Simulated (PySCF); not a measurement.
O$_{2}$Si, charge -2, singlet, at a GFN2-xTB geometry of the parent state (a state made from the parent by changing its charge) (in this run its highest filled SCF level lies above zero, so its values depend strongly on the basis, on diffuse functions most of all); TPSS/6-311G** (PySCF).

PySCF was given this input:
```python
from pyscf import gto, scf, dft

mol = gto.M(
    atom='''
O    -1.386605    0.363772   -0.184258
Si   -0.025576   -0.272681    0.199690
O     1.431363    0.113419   -0.165199
''',
    basis='6-311g**',
    charge=-2,
    spin=0,
    verbose=4,
)

mf = dft.RKS(mol)
mf.xc = 'tpss'
mf.kernel()
```

What the program printed (banner, timings and long lists left out):

```
PySCF version 2.14.0

[INPUT] verbose = 4
[INPUT] num. atoms = 3
[INPUT] num. electrons = 32
[INPUT] charge = -2
[INPUT] spin (= nelec alpha-beta = 2S) = 0
[INPUT] symmetry False subgroup None
[INPUT] Mole.unit = angstrom
[INPUT] Symbol           X                Y                Z      unit          X                Y                Z       unit  Magmom
[INPUT]  1 O     -1.386605000000   0.363772000000  -0.184258000000 AA   -2.620303692953   0.687429451785  -0.348197156260 Bohr   0.0
[INPUT]  2 Si    -0.025576000000  -0.272681000000   0.199690000000 AA   -0.048331635362  -0.515292409373   0.377359409814 Bohr   0.0
[INPUT]  3 O      1.431363000000   0.113419000000  -0.165199000000 AA    2.704884054836   0.214330847322  -0.312180866052 Bohr   0.0

nuclear repulsion = 88.4075903415609
number of shells = 28
number of NR pGTOs = 107
number of NR cGTOs = 62
basis = 6-311g**
ecp = {}

******** <class 'pyscf.dft.rks.RKS'> ********
method = RKS
initial guess = minao
damping factor = 0
level_shift factor = 0
DIIS = <class 'pyscf.scf.diis.CDIIS'>
diis_start_cycle = 1
diis_space = 8
diis_damp = 0
SCF conv_tol = 1e-09
SCF conv_tol_grad = None
SCF max_cycles = 50
direct_scf = True
direct_scf_tol = 1e-13
XC library pyscf.dft.libxc version 7.1.2
    S. Lehtola, C. Steigemann, M. J. T. Oliveira, and M. A. L. Marques,  SoftwareX 7, 1–5 (2018)
XC functionals = tpss
    J. Tao, J. P. Perdew, V. N. Staroverov, and G. E. Scuseria,  Phys. Rev. Lett. 91, 146401 (2003)
    J. P. Perdew, J. Tao, V. N. Staroverov, and G. E. Scuseria,  J. Chem. Phys. 120, 6898 (2004)
    J. Tao, J. P. Perdew, V. N. Staroverov, and G. E. Scuseria,  Phys. Rev. Lett. 91, 146401 (2003)
    J. P. Perdew, J. Tao, V. N. Staroverov, and G. E. Scuseria,  J. Chem. Phys. 120, 6898 (2004)
radial grids:
    Treutler-Ahlrichs [JCP 102, 346 (1995); DOI:10.1063/1.469408] (M4) radial grids

becke partition: Becke, JCP 88, 2547 (1988); DOI:10.1063/1.454033
pruning grids: <function nwchem_prune>
grids dens level: 3
symmetrized grids: False
atomic radii adjust function: <function treutler_atomic_radii_adjust>
small_rho_cutoff = 0
Set gradient conv threshold to 3.16228e-05
Initial guess from minao.
tot grids = 47344
init E= -440.211091050898
  HOMO = -0.217212120712219  LUMO = -0.0812006872321405  gap/eV = 3.70106
cycle= 1 E= -439.352839752046  delta_E= 0.858  |g|= 1.62  |ddm|= 2.04
  HOMO = 0.544169699454458  LUMO = 0.555822844892638  gap/eV = 0.31710
cycle= 2 E= -435.946011448532  delta_E= 3.41  |g|= 3.61  |ddm|= 7.92
  HOMO = 0.30502314161285  LUMO = 0.391131707910596  gap/eV = 2.34313
cycle= 3 E= -439.833496748088  delta_E= -3.89  |g|= 0.42  |ddm|= 7.48
  HOMO = 0.29613727533804  LUMO = 0.39555494090197  gap/eV = 2.70529
cycle= 4 E= -439.874177323707  delta_E= -0.0407  |g|= 0.116  |ddm|= 0.583
  HOMO = 0.318763431878295  LUMO = 0.407848819825537  gap/eV = 2.42414
cycle= 5 E= -439.878054775874  delta_E= -0.00388  |g|= 0.0274  |ddm|= 0.345
  HOMO = 0.315511052987972  LUMO = 0.405118080357329  gap/eV = 2.43833
cycle= 6 E= -439.87820899214  delta_E= -0.000154  |g|= 0.00477  |ddm|= 0.0477
  HOMO = 0.31495126307496  LUMO = 0.404898950219657  gap/eV = 2.44760
cycle= 7 E= -439.878205214616  delta_E= 3.78e-06  |g|= 0.00673  |ddm|= 0.0134
  HOMO = 0.314920092280275  LUMO = 0.404888958875943  gap/eV = 2.44818
cycle= 8 E= -439.878214612316  delta_E= -9.4e-06  |g|= 0.00095  |ddm|= 0.0058
  HOMO = 0.314939151583758  LUMO = 0.404899991736988  gap/eV = 2.44796
cycle= 9 E= -439.878214794437  delta_E= -1.82e-07  |g|= 0.000133  |ddm|= 0.000831
  HOMO = 0.314953007618698  LUMO = 0.404911376772205  gap/eV = 2.44789
cycle= 10 E= -439.878214798406  delta_E= -3.97e-09  |g|= 1.7e-05  |ddm|= 0.000195
  HOMO = 0.314954452779276  LUMO = 0.404911961157936  gap/eV = 2.44787
cycle= 11 E= -439.87821479847  delta_E= -6.34e-11  |g|= 1.69e-06  |ddm|= 3.06e-05
  HOMO = 0.314954332860026  LUMO = 0.404911992131023  gap/eV = 2.44787
Extra cycle  E= -439.878214798469  delta_E= 6.82e-13  |g|= 1.95e-06  |ddm|= 7.37e-06
converged SCF energy = -439.878214798469
```
